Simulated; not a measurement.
Values are calculated unless marked as measured or tabulated.
All-electron atom: neutral seaborgium in [Rn] 5f14 6d4 7s2. Code: a radial shooting solver on a logarithmic mesh with Libxc functionals. Model: scalar-relativistic Kohn-Sham, LDA (Slater exchange, VWN5 correlation), spin-polarised, spherical densities, point nucleus; open shells are filled with parallel spins first (spin-orbit coupling, left out, can overturn this in heavy ions).

Normalised radial functions P(r) = r R(r), r in bohr:

r         7s down    6d up
0.002306   0.0501   0.0001
0.002706   0.0518   0.0002
0.00315    0.0527   0.0003
0.003697   0.0528   0.0005
0.004339   0.0516   0.0007
0.005091   0.0488   0.0011
0.005927   0.0444   0.0016
0.006956   0.0377   0.0023
0.008162   0.0284   0.0035
0.009579   0.0165   0.0051
0.01124    0.0021   0.0076
0.01309   -0.0135   0.0108
0.01536   -0.0311   0.0157
0.01802   -0.0485   0.0224
0.02115   -0.0636   0.0315
0.02462   -0.0733   0.0429
0.02889   -0.0757   0.0581
0.0339    -0.0674   0.0766
0.03979   -0.0467   0.0979
0.04669   -0.0141   0.1202
0.05436    0.0246   0.1395
0.06379    0.0659   0.1532
0.07485    0.0969   0.1543
0.08784    0.1051   0.1361
0.1023     0.0835   0.0965
0.12       0.0294   0.0310
0.1408    -0.0445  -0.0519
0.1653    -0.1128  -0.1359
0.1939    -0.1441  -0.1970
0.2258    -0.1185  -0.2107
0.2649    -0.0328  -0.1625
0.3109     0.0835  -0.0517
0.3649     0.1775   0.0959
0.4248     0.1983   0.2288
0.4985     0.1248   0.3117
0.585     -0.0247   0.2997
0.6865    -0.1887   0.1855
0.8056    -0.2949  -0.0061
0.9378    -0.2963  -0.2193
1.101     -0.1845  -0.4313
1.291      0.0132  -0.5948
1.516      0.2427  -0.6905
1.764      0.4389  -0.7164
2.07       0.5835  -0.6847
2.43       0.6475  -0.6088
2.851      0.6338  -0.5072
3.346      0.5595  -0.3966
3.895      0.4543  -0.2954
4.571      0.3314  -0.2020
5.364      0.2174  -0.1274
6.295      0.1268  -0.0733
7.329      0.0673  -0.0394
8.6        0.0300  -0.0182
10.09      0.0113  -0.0074

7s down: eigenvalue -6.096 eV, 6 radial nodes at r = 0.0115, 0.0495, 0.128, 0.278, 0.571, 1.28 bohr, <r> = 3.07 bohr, 90 % of the charge inside 4.57 bohr. 6d up: eigenvalue -4.492 eV, 3 radial nodes at r = 0.128, 0.330, 0.802 bohr, <r> = 2.32 bohr, 90 % of the charge inside 3.66 bohr.

The run behind this took 0.37 s on one thread (processor not recorded).
